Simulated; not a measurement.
Relaxation of [Be(Me)]+ (intended: SMILES [Be+][CH3]; every atom displaced at random, sigma 0.10 A). Method: frozen-core CCSD(T)/def2-TZVP, restricted.

Input:
```yaml
crystal:
  periodic: [false, false, false]
  atoms:
    - { symbol: Be, position_ang: [-1.1748, -0.8067, -0.9386] }
    - { symbol: C, position_ang: [0.0325, 0.0715, 0.0846] }
    - { symbol: H, position_ang: [0.6424, -0.7341, 0.5171] }
    - { symbol: H, position_ang: [-0.2904, 0.7109, 0.7097] }
    - { symbol: H, position_ang: [0.7903, 0.7584, -0.3729] }
basis:
  gaussian: { orbitals: def2-TZVP }
correlation:
  method: ccsd_t
scf:
  omitted_lower_state_checks: [cluster_reference, increment]
total_charge: 1
magnetization:
  spin_polarized: false
relax:
  f_tol: 0.004
  max_steps: 150
  escape_saddle: false
```

Output:

```
[...]
coupled cluster: 0.15 GiB planned
cycle   1  -6.50456399 eV  change   -4.3e-1 eV  update   5.1e-2  0.07 s
cycle   2  -6.66600189 eV  change   -1.6e-1 eV  update   1.7e-2  0.05 s
cycle   3  -6.69334935 eV  change   -2.7e-2 eV  update   8.5e-3  0.05 s
cycle   4  -6.69216355 eV  change    1.2e-3 eV  update   3.7e-3  0.04 s
cycle   5  -6.69120188 eV  change    9.6e-4 eV  update   1.9e-3  0.04 s
cycle   6  -6.69136823 eV  change   -1.7e-4 eV  update   6.7e-4  0.04 s
cycle   7  -6.69138779 eV  change   -2.0e-5 eV  update   2.2e-4  0.05 s
cycle   8  -6.69142386 eV  change   -3.6e-5 eV  update   7.7e-5  0.04 s
cycle   9  -6.69142711 eV  change   -3.2e-6 eV  update   1.8e-5  0.04 s
cycle  10  -6.69143059 eV  change   -3.5e-6 eV  update   5.0e-6  0.04 s
perturbative tasks: 0 of 480
perturbative tasks: 32 of 480
perturbative tasks: 64 of 480
perturbative tasks: 96 of 480
perturbative tasks: 128 of 480
perturbative tasks: 160 of 480
perturbative tasks: 192 of 480
perturbative tasks: 224 of 480
perturbative tasks: 256 of 480
perturbative tasks: 288 of 480
perturbative tasks: 320 of 480
perturbative tasks: 352 of 480
perturbative tasks: 384 of 480
perturbative tasks: 416 of 480
perturbative tasks: 448 of 480
perturbative correction -0.20938333 eV, -0.0076946954 hartree
the calculation of the forces begins
mean field evaluation 32: about -1467.6592 eV, gradient 9.3e-7 eV
relax step   3: F+E_penalty+E_count = -1474.55997384 eV  Δ(F+E_penalty+E_count) = -6.987e-2 eV  max|allowed force component| = 6.831e-2 eV/Å  Δτ_max = 0.0550 Å  (34 SCF iters, accepted)
these checks for a lower state are left out or cut short: starts, cluster_reference, orbital_swaps, neighbouring_geometries, increment
integrals: 0.03 GiB planned
554 factors; integrals over basis functions are off by at most 3.2e-4 eV
mean field: 0.08 GiB planned
mean field -1467.65804103 eV, -53.9354381936 hartree, gradient 4.9e-7 eV, S^2 0.000000; 0 other end points of the search recorded, 0 dependent functions left out
1 core orbitals not correlated
reference -1467.65804103 eV, -53.9354381936 hartree; 5, 5 occupied and 62, 62 virtual orbitals, 554 factors
densities: 0.19 GiB planned
second order -6.07632062 eV of doubles, -0.00000000 eV of singles
coupled cluster: 0.15 GiB planned
cycle   1  -6.50634043 eV  change   -4.3e-1 eV  update   5.1e-2  0.08 s
cycle   2  -6.66757090 eV  change   -1.6e-1 eV  update   1.7e-2  0.06 s
cycle   3  -6.69490010 eV  change   -2.7e-2 eV  update   8.5e-3  0.06 s
cycle   4  -6.69369470 eV  change    1.2e-3 eV  update   3.7e-3  0.06 s
cycle   5  -6.69272817 eV  change    9.7e-4 eV  update   1.9e-3  0.06 s
cycle   6  -6.69289435 eV  change   -1.7e-4 eV  update   6.7e-4  0.06 s
cycle   7  -6.69291440 eV  change   -2.0e-5 eV  update   2.1e-4  0.06 s
cycle   8  -6.69295062 eV  change   -3.6e-5 eV  update   7.6e-5  0.06 s
cycle   9  -6.69295336 eV  change   -2.7e-6 eV  update   1.8e-5  0.05 s
cycle  10  -6.69295700 eV  change   -3.6e-6 eV  update   4.9e-6  0.05 s
perturbative tasks: 0 of 480
perturbative tasks: 32 of 480
perturbative tasks: 64 of 480
perturbative tasks: 96 of 480
perturbative tasks: 128 of 480
perturbative tasks: 160 of 480
perturbative tasks: 192 of 480
perturbative tasks: 224 of 480
perturbative tasks: 256 of 480
perturbative tasks: 288 of 480
perturbative tasks: 320 of 480
perturbative tasks: 352 of 480
perturbative tasks: 384 of 480
perturbative tasks: 416 of 480
perturbative tasks: 448 of 480
perturbative correction -0.20953127 eV, -0.0077001321 hartree
the calculation of the forces begins
relax step   4: F+E_penalty+E_count = -1474.56052930 eV  Δ(F+E_penalty+E_count) = -5.555e-4 eV  max|allowed force component| = 6.615e-3 eV/Å  Δτ_max = 0.0061 Å  (37 SCF iters, accepted)
these checks for a lower state are left out or cut short: starts, cluster_reference, orbital_swaps, neighbouring_geometries, increment
integrals: 0.03 GiB planned
554 factors; integrals over basis functions are off by at most 3.2e-4 eV
mean field: 0.08 GiB planned
mean field -1467.65784745 eV, -53.9354310795 hartree, gradient 7.5e-6 eV, S^2 0.000000; 0 other end points of the search recorded, 0 dependent functions left out
1 core orbitals not correlated
reference -1467.65784745 eV, -53.9354310795 hartree; 5, 5 occupied and 62, 62 virtual orbitals, 554 factors
densities: 0.19 GiB planned
second order -6.07655005 eV of doubles, -0.00000000 eV of singles
coupled cluster: 0.15 GiB planned
cycle   1  -6.50651760 eV  change   -4.3e-1 eV  update   5.1e-2  0.08 s
cycle   2  -6.66773695 eV  change   -1.6e-1 eV  update   1.7e-2  0.06 s
cycle   3  -6.69507214 eV  change   -2.7e-2 eV  update   8.5e-3  0.06 s
cycle   4  -6.69386498 eV  change    1.2e-3 eV  update   3.7e-3  0.06 s
cycle   5  -6.69289883 eV  change    9.7e-4 eV  update   1.9e-3  0.05 s
cycle   6  -6.69306536 eV  change   -1.7e-4 eV  update   6.7e-4  0.05 s
cycle   7  -6.69308493 eV  change   -2.0e-5 eV  update   2.1e-4  0.05 s
cycle   8  -6.69312110 eV  change   -3.6e-5 eV  update   7.6e-5  0.05 s
cycle   9  -6.69312409 eV  change   -3.0e-6 eV  update   1.8e-5  0.05 s
cycle  10  -6.69312751 eV  change   -3.4e-6 eV  update   4.9e-6  0.05 s
perturbative tasks: 0 of 480
perturbative tasks: 32 of 480
perturbative tasks: 64 of 480
perturbative tasks: 96 of 480
perturbative tasks: 128 of 480
perturbative tasks: 160 of 480
perturbative tasks: 192 of 480
perturbative tasks: 224 of 480
perturbative tasks: 256 of 480
perturbative tasks: 288 of 480
perturbative tasks: 320 of 480
perturbative tasks: 352 of 480
perturbative tasks: 384 of 480
perturbative tasks: 416 of 480
perturbative tasks: 448 of 480
perturbative correction -0.20956085 eV, -0.0077012192 hartree
the calculation of the forces begins
relax step   5: F+E_penalty+E_count = -1474.56053581 eV  Δ(F+E_penalty+E_count) = -6.502e-6 eV  max|allowed force component| = 3.210e-4 eV/Å  Δτ_max = 0.0007 Å  (21 SCF iters, accepted)
these checks for a lower state are left out or cut short: cluster_reference, increment
integrals: 0.03 GiB planned
554 factors; integrals over basis functions are off by at most 3.2e-4 eV
mean field: 0.08 GiB planned
mean field -1467.65784745 eV, -53.9354310795 hartree, gradient 7.5e-6 eV, S^2 0.000000; 1 other end points of the search recorded, 0 dependent functions left out
1 core orbitals not correlated
reference -1467.65784745 eV, -53.9354310795 hartree; 5, 5 occupied and 62, 62 virtual orbitals, 554 factors
densities: 0.19 GiB planned
second order -6.07655005 eV of doubles, -0.00000000 eV of singles
coupled cluster: 0.15 GiB planned
cycle   1  -6.50651760 eV  change   -4.3e-1 eV  update   5.1e-2  0.08 s
cycle   2  -6.66773695 eV  change   -1.6e-1 eV  update   1.7e-2  0.06 s
cycle   3  -6.69507215 eV  change   -2.7e-2 eV  update   8.5e-3  0.06 s
cycle   4  -6.69386500 eV  change    1.2e-3 eV  update   3.7e-3  0.06 s
cycle   5  -6.69289882 eV  change    9.7e-4 eV  update   1.9e-3  0.06 s
cycle   6  -6.69306537 eV  change   -1.7e-4 eV  update   6.7e-4  0.06 s
cycle   7  -6.69308495 eV  change   -2.0e-5 eV  update   2.1e-4  0.05 s
cycle   8  -6.69312113 eV  change   -3.6e-5 eV  update   7.6e-5  0.05 s
cycle   9  -6.69312408 eV  change   -2.9e-6 eV  update   1.8e-5  0.05 s
cycle  10  -6.69312752 eV  change   -3.4e-6 eV  update   4.9e-6  0.05 s
perturbative tasks: 0 of 480
perturbative tasks: 32 of 480
perturbative tasks: 64 of 480
perturbative tasks: 96 of 480
perturbative tasks: 128 of 480
perturbative tasks: 160 of 480
perturbative tasks: 192 of 480
perturbative tasks: 224 of 480
perturbative tasks: 256 of 480
perturbative tasks: 288 of 480
perturbative tasks: 320 of 480
perturbative tasks: 352 of 480
perturbative tasks: 384 of 480
perturbative tasks: 416 of 480
perturbative tasks: 448 of 480
perturbative correction -0.20956085 eV, -0.0077012192 hartree
the calculation of the forces begins
Total energy: -1474.56053582 eV, -54.1891001983 hartree
Atom 0 at    -1.068191    -0.664367    -0.907663 Å, force     0.000272     0.000115     0.000321 eV/Å
Atom 1 at     0.084555     0.052585     0.071850 Å, force    -0.000097     0.000058    -0.000254 eV/Å
Atom 2 at     0.661038    -0.733268     0.572541 Å, force    -0.000259     0.000155    -0.000047 eV/Å
Atom 3 at    -0.422633     0.679048     0.814080 Å, force     0.000244    -0.000278    -0.000253 eV/Å
Atom 4 at     0.745230     0.666001    -0.550908 Å, force    -0.000160    -0.000051     0.000233 eV/Å
Dipole moment:    -0.918293    -0.571126    -0.780309 e Å
Checks for a lower state left out: cluster_reference, increment
```

Vibrations at the relaxed geometry, end of the output:

```
perturbative tasks: 192 of 480
perturbative tasks: 224 of 480
perturbative tasks: 256 of 480
perturbative tasks: 288 of 480
perturbative tasks: 320 of 480
perturbative tasks: 352 of 480
perturbative tasks: 384 of 480
perturbative tasks: 416 of 480
perturbative tasks: 448 of 480
perturbative correction -0.20968032 eV, -0.0077056096 hartree
the calculation of the forces begins
Total energy: -1474.56053422 eV, -54.1891001395 hartree
Atom 0 at    -1.068191    -0.664367    -0.907663 Å, force     0.000272     0.000115     0.000322 eV/Å
Atom 1 at     0.084555     0.052585     0.071850 Å, force    -0.000100     0.000062    -0.000249 eV/Å
Atom 2 at     0.661038    -0.733268     0.572541 Å, force    -0.000260     0.000154    -0.000047 eV/Å
Atom 3 at    -0.422633     0.679048     0.814080 Å, force     0.000247    -0.000281    -0.000258 eV/Å
Atom 4 at     0.745230     0.666001    -0.550908 Å, force    -0.000159    -0.000050     0.000232 eV/Å
Dipole moment:    -0.918293    -0.571126    -0.780309 e Å
Vibrations: 693.77 693.81 854.67 1170.37 1410.22 1410.23 3016.95 3121.82 3121.85 cm⁻¹, zero-point energy 0.960485 eV
Checks for a lower state left out: cluster_reference, increment
```

Outcome: the intended bonds are there; minimum. Frozen core orbitals: 1, fewer than the noble-gas cores hold. Bonds are judged by distance (1.2 times the sum of covalent radii, 1.32 for bridging hydrogen, 1.5 where pieces are held stiffly; atoms across a flat four-ring of two O, N, S or halogen bridges, and doubly bridged s-block atoms, are not joined).
